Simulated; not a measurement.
Reactions of CH₅FOSi, SMILES `CO[SiH2]F`.

Calculated with an electronic-structure code (gas phase, PBE0-D4/def2-TZVP geometries, no zero-point term in ΔE). CBS: MP2 limit from def2 TZ/QZ plus the TZ coupled-cluster correction, frozen cores. This one scheme is used for every species. DFT in def2-TZVPP. def2 core potentials past Kr. For Ge, Se, Te outer-core shells are correlated without core-valence functions, which leaves a few kJ/mol of doubt a bond. Scalar relativity is left out up to krypton. One conformer a species, not always the lowest.

```csv
reaction,CCSD/CBS(def2) (eV),ωB97X-V (eV)
`CO[SiH2]F` + GeH₄ → `CO[SiH2][GeH3]` + H–F,1.52,1.54
`CO[SiH2]F` + `[SiH3]S` → `CO[SiH2]S[SiH3]` + H–F,0.84,0.84
`CO[SiH2]F` + `BO` → `BO[SiH2]F` + CH₃OH,0.11,0.14
`CO[SiH2]F` + `CN[SiH2]Cl` → `CN([SiH2]F)[SiH2]Cl` + CH₃OH,0.44,0.44
`CO[SiH2]F` + H₂Te → `F[SiH2][TeH]` + CH₃OH,0.57,0.59
`CO[SiH2]F` + `S[SiH2]Cl` → `CO[SiH2]S[SiH2]Cl` + H–F,0.88,0.88
`CO[SiH2]F` + `S[SiH2]Cl` → `F[SiH2]S[SiH2]Cl` + CH₃OH,0.48,0.47
`CO[SiH2]F` + `N[SiH2][AlH2]` → `CN[SiH2][AlH2]` + `O[SiH2]F`,-0.10,-0.07
`CO[SiH2]F` + `[BH2][GeH2][OH]` → `[BH2][GeH2][O][SiH2]F` + CH₃OH,-0.16,-0.13
`CO[SiH2]F` + `C[SeH]` → `CO[SiH2][Se]C` + H–F,0.89,0.93
```

(1) Give the CCSD(T)/CBS values in the same order. (Estimate.)

Largest T1 diagnostic: 0.014, for `BO`.

Answers

(1) The program gave: 1.48, 0.78, 0.12, 0.41, 0.55, 0.82, 0.45, -0.11, -0.15, 0.83 eV.

Wall-clock times of runs on species here (2 to 13 atoms): PBE0-D4/def2-TZVPP single point (23 runs), 0.15 to 7 s each on 2 to 4 threads, plus one NVIDIA H100 GPU for 3 of the runs; PBE0-D4/def2-TZVP vibrational analysis (17 runs), 1.2 s to 3.7 min each on 2 to 4 threads. They ran on various AMD EPYC and Arm Neoverse processors (where recorded). Some hosts and some GPUs were shared, and the program was a development build.
